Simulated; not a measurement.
Species: Hs III. Configuration: [Hg] 5f14 6p4 6d5 7s1 7p2 (not the ground configuration).

Calculated with a radial shooting solver on a logarithmic mesh with Libxc functionals: scalar-relativistic Kohn-Sham, r2SCAN, spin-polarised, spherical densities, finite nucleus; open shells are filled with parallel spins first (spin-orbit coupling, left out, can overturn this in heavy ions); meta-GGA in the generalised Kohn-Sham scheme; Fermi nuclear charge, rms radius 5.97 fm (estimated from 0.836 A^(1/3) + 0.57 fm).

Energy parts (hartree):
part                        energy
total                  -42525.7829
kinetic                 54623.1410
electron-nucleus      -111725.2585
Hartree                 15211.5096
exchange-correlation     -635.1749

Orbitals (lengths in bohr, moments of r in powers of bohr; <r^-3> diverges for s and p1/2; r(max) is where P^2 peaks; r(90%) holds 90 % of the orbital's charge):
\begin{tabular}{lrrrrrr}
orbital & occ. & eigenvalue (hartree) & <r^-3> & r(90%) & <1/r> & r(max) \\ \hline
1s up & 1 & -6406.708 & - & 0.0199 & 170.6 & 0.005801 \\
1s down & 1 & -6406.698 & - & 0.0199 & 170.6 & 0.005801 \\
2s up & 1 & -1283.632 & - & 0.0696 & 40.33 & 0.03681 \\
2s down & 1 & -1283.618 & - & 0.0696 & 40.33 & 0.03681 \\
2p up & 3 & -989.1761 & 97510 & 0.0717 & 29.85 & 0.03346 \\
2p down & 3 & -989.1607 & 97510 & 0.0717 & 29.85 & 0.03346 \\
3s up & 1 & -341.8763 & - & 0.169 & 14.52 & 0.1059 \\
3s down & 1 & -341.8715 & - & 0.169 & 14.51 & 0.1059 \\
3p up & 3 & -262.6725 & 25300 & 0.185 & 11.66 & 0.1132 \\
3p down & 3 & -262.6672 & 25300 & 0.185 & 11.66 & 0.1132 \\
3d up & 5 & -210.6158 & 2336 & 0.175 & 10.55 & 0.09364 \\
3d down & 5 & -210.6057 & 2336 & 0.175 & 10.55 & 0.09364 \\
4s up & 1 & -96.63724 & - & 0.350 & 6.351 & 0.2347 \\
4s down & 1 & -96.62224 & - & 0.350 & 6.350 & 0.2348 \\
4p up & 3 & -70.91242 & 7230 & 0.391 & 5.277 & 0.2595 \\
4p down & 3 & -70.90014 & 7229 & 0.391 & 5.277 & 0.2595 \\
4d up & 5 & -50.99202 & 626.9 & 0.413 & 4.731 & 0.2621 \\
4d down & 5 & -50.97680 & 626.9 & 0.413 & 4.731 & 0.2621 \\
4f up & 7 & -31.95708 & 146.3 & 0.408 & 4.375 & 0.2222 \\
4f down & 7 & -31.94173 & 146.3 & 0.408 & 4.376 & 0.2223 \\
5s up & 1 & -24.91277 & - & 0.687 & 2.971 & 0.4718 \\
5s down & 1 & -24.86881 & - & 0.688 & 2.970 & 0.4719 \\
5p up & 3 & -16.51646 & 1972 & 0.794 & 2.470 & 0.5350 \\
5p down & 3 & -16.48303 & 1967 & 0.794 & 2.468 & 0.5354 \\
5d up & 5 & -9.39166 & 149.3 & 0.920 & 2.102 & 0.5901 \\
5d down & 5 & -9.35828 & 149.4 & 0.917 & 2.103 & 0.5905 \\
6s up & 1 & -5.14154 & - & 1.45 & 1.319 & 0.9558 \\
6s down & 1 & -4.96920 & - & 1.42 & 1.347 & 0.9473 \\
6p up & 3 & -2.97824 & 367.3 & 1.80 & 1.029 & 1.154 \\
5f up & 7 & -2.83083 & 23.50 & 1.22 & 1.633 & 0.6685 \\
5f down & 7 & -2.76052 & 24.10 & 1.19 & 1.654 & 0.6665 \\
6p down & 1 & -2.71737 & 390.0 & 1.77 & 1.052 & 1.140 \\
6d up & 5 & -1.23404 & 18.09 & 2.54 & 0.7388 & 1.487 \\
7s up & 1 & -1.14041 & - & 3.29 & 0.5555 & 2.121 \\
6d down & 0 & -0.95129 & 17.90 & 2.59 & 0.7337 & 1.478 \\
7s down & 0 & -0.88285 & - & 3.42 & 0.5303 & 2.150 \\
7p up & 2 & -0.66926 & 61.12 & 4.29 & 0.4190 & 2.751 \\
7d up & 0 & -0.29202 & 2.755 & 6.64 & 0.2808 & 4.022 \\
6f up & 0 & -0.21958 & 0.5815 & 6.37 & 0.3106 & 3.195 \\
\end{tabular}

The highest occupied level is 7p up at -18.211 eV. The configuration is held as typed, so some empty levels lie below it. The electron density at the nucleus is 2.82e+07 e/bohr^3 (large components only).

Cost: the run behind this needed 0.34 s (wall time) on one thread (processor not recorded).
